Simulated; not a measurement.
`C[N]=[W]([OH])([F])([Cl])[Cl]` + HCl → `C[N]=[W]([F])([Cl])([Cl])[Cl]` + H₂O  (ligand exchange at a W–O bond)

Program: an electronic-structure code. Geometries: PBE0-D4/def2-TZVP. ΔE: electronic, gas phase. CBS: MP2 limit from def2 TZ/QZ plus the TZ coupled-cluster correction, frozen cores. This one scheme is used for every species. DFT in def2-TZVPP. Elements past krypton have def2 core potentials. For W outer-core shells are correlated without core-valence functions, which leaves a few kJ/mol of doubt a bond. One conformer a species, not always the lowest.

```json
{"level": "PBE0-D4", "ΔE (kcal/mol)": "-12.4"}
{"level": "RPA@PBE/def2-TZVPP", "ΔE (kcal/mol)": "-9.0"}
{"level": "MP2/def2-SVP", "ΔE (kcal/mol)": "-9.1"}
{"level": "MP2/CBS(def2)", "ΔE (kcal/mol)": "-13.0"}
```

What does CCSD(T)/CBS give? (Estimate.)

The program gave: -11.0 kcal/mol. The listed levels differ from it by -1.4, 2.0, 1.9, -2.0 kcal/mol.

Largest T1 diagnostic among the species: 0.019.

The D4 term adds −0.9 kcal/mol with B3LYP and −0.5 kcal/mol with PBE0; it sums over pairs of atoms, weighted by their polarisabilities, and B3LYP, whose exchange is more repulsive, gets the larger term. In def2-TZVPP, CCSD(T) changes the Hartree–Fock value by +3.5 kcal/mol (the triples alone add +0.5 kcal/mol) and MP2 changes it by +1.5 kcal/mol.

B3LYP here is the variant with VWN-RPA as its local correlation; programs differ in this.

CCSD(T)/CBS has its own doubt, a few kJ/mol and more with outer-core shells, so smaller differences from it don't rank the levels.

Wall-clock times of runs on species here (2 to 11 atoms): PBE0-D4/def2-TZVPP single point (4 runs), 0.2 to 13 s each on 2 threads, plus one NVIDIA H100 GPU for 2 of the runs; PBE0-D4/def2-TZVP vibrational analysis (4 runs), 0.8 s to 3.8 min each on 2 threads, plus one NVIDIA H100 GPU for 2 of the runs. The processor was AMD EPYC 7R13 (where recorded). Some hosts and some GPUs were shared, and the program was a development build.
